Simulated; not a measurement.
All-electron atom: No18+ in [Hg] 5f4.

Calculated with a radial shooting solver on a logarithmic mesh with Libxc functionals: Dirac Kohn-Sham, BLYP, spin-unpolarised, spherical densities, finite nucleus; open shells fill j = l - 1/2 first; Fermi nuclear charge, rms radius 5.9 fm (estimated from 0.836 A^(1/3) + 0.57 fm).

Energy parts (hartree):
part                       energy
total                 -36657.8045
kinetic                47913.8526
electron-nucleus      -96225.7383
Hartree                12222.7370
exchange-correlation    -568.6558

Orbitals (lengths in bohr, moments of r in powers of bohr; r(max) is where P^2 peaks):
| orbital | occ. | eigenvalue (hartree) | <r^4> | <r> | r(max) | <1/r> | small-component weight |
|---|---|---|---|---|---|---|---|
| 1s1/2 | 2 | -5507.787 | 1.108e-07 | 0.01162 | 0.006636 | 149.4 | 1.63e-01 |
| 2s1/2 | 2 | -1083.159 | 0.00001418 | 0.04784 | 0.04114 | 38.79 | 3.92e-02 |
| 2p1/2 | 2 | -1050.635 | 7.779e-06 | 0.03804 | 0.02830 | 38.92 | 3.96e-02 |
| 2p3/2 | 4 | -812.2363 | 0.00001798 | 0.04974 | 0.03864 | 25.71 | 3.18e-02 |
| 3s1/2 | 2 | -292.7683 | 0.0005038 | 0.1253 | 0.1170 | 13.91 | 1.37e-02 |
| 3p1/2 | 2 | -277.4395 | 0.0004168 | 0.1168 | 0.1074 | 13.85 | 1.37e-02 |
| 3p3/2 | 4 | -221.0353 | 0.0007640 | 0.1377 | 0.1276 | 10.34 | 1.14e-02 |
| 3d3/2 | 4 | -196.9326 | 0.0004702 | 0.1180 | 0.09729 | 10.25 | 1.13e-02 |
| 3d5/2 | 6 | -186.2711 | 0.0005543 | 0.1239 | 0.1025 | 9.623 | 1.07e-02 |
| 4s1/2 | 2 | -89.21427 | 0.009694 | 0.2697 | 0.2590 | 5.973 | 5.17e-03 |
| 4p1/2 | 2 | -81.99974 | 0.009571 | 0.2662 | 0.2538 | 5.873 | 5.08e-03 |
| 4p3/2 | 4 | -66.50002 | 0.01628 | 0.3055 | 0.2917 | 4.672 | 4.20e-03 |
| 4d3/2 | 4 | -55.13535 | 0.01604 | 0.2984 | 0.2780 | 4.502 | 3.98e-03 |
| 4d5/2 | 6 | -52.41168 | 0.01840 | 0.3095 | 0.2884 | 4.282 | 3.78e-03 |
| 4f5/2 | 6 | -37.46202 | 0.01645 | 0.2907 | 0.2393 | 4.053 | 3.44e-03 |
| 4f7/2 | 8 | -36.69293 | 0.01754 | 0.2959 | 0.2437 | 3.971 | 3.36e-03 |
| 5s1/2 | 2 | -31.25165 | 0.1464 | 0.5397 | 0.5222 | 2.757 | 1.87e-03 |
| 5p1/2 | 2 | -28.18681 | 0.1641 | 0.5524 | 0.5307 | 2.655 | 1.78e-03 |
| 5p3/2 | 4 | -23.91683 | 0.2682 | 0.6262 | 0.6024 | 2.209 | 1.46e-03 |
| 5d3/2 | 4 | -19.33480 | 0.3570 | 0.6655 | 0.6292 | 2.027 | 1.27e-03 |
| 5d5/2 | 6 | -18.66010 | 0.4033 | 0.6869 | 0.6498 | 1.946 | 1.21e-03 |
| 6s1/2 | 2 | -14.30626 | 1.750 | 1.016 | 0.9998 | 1.384 | 7.00e-04 |
| 5f5/2 | 4 | -13.23477 | 0.7151 | 0.7777 | 0.7090 | 1.653 | 9.13e-04 |
| 5f7/2 | 0 | -13.08658 | 0.7514 | 0.7880 | 0.7192 | 1.627 | 8.93e-04 |

The highest occupied level is 5f5/2 at -360.14 eV. The density falls to 0.001 e/bohr^3 at r = 2.00 bohr.

The calculation behind this needed 0.18 s (wall time) on one thread (processor not recorded).
